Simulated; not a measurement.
Results of a calculation; reference values are marked as such.
Species: Po36+. Configuration: [Kr] 4d10 4f2 (the NIST ground configuration). Level of theory: scalar-relativistic Kohn-Sham, exchange-only LDA, spin-polarised, spherical densities, point nucleus; open shells are filled with parallel spins first (spin-orbit coupling, left out, can overturn this in heavy ions) (a radial shooting solver on a logarithmic mesh with Libxc functionals).

Normalised radial functions P(r) = r R(r), r in bohr:

r,4s up
0.00189,0.3587
0.002442,0.4140
0.003154,0.4688
0.004074,0.5171
0.005305,0.5503
0.006853,0.5526
0.008852,0.5082
0.01143,0.3981
0.01477,0.2069
0.01908,-0.0666
0.02465,-0.3937
0.03184,-0.6985
0.04113,-0.8537
0.05312,-0.7121
0.06862,-0.1975
0.08864,0.5628
0.1145,1.1649
0.1479,1.0883
0.1911,0.1315
0.2468,-1.2092
0.3214,-2.0069
0.4151,-1.7390
0.5363,-0.9225
0.6927,-0.2895
0.8948,-0.0485
1.156,-0.0037
1.493,-0.0001
1.929,0.0000

4s up: eigenvalue -2240.5 eV, 3 radial nodes at r = 0.0180, 0.0736, 0.196 bohr, <r> = 0.351 bohr, 90 % of the charge inside 0.498 bohr.

Run time: the run behind this took 0.23 s on one thread (processor not recorded).
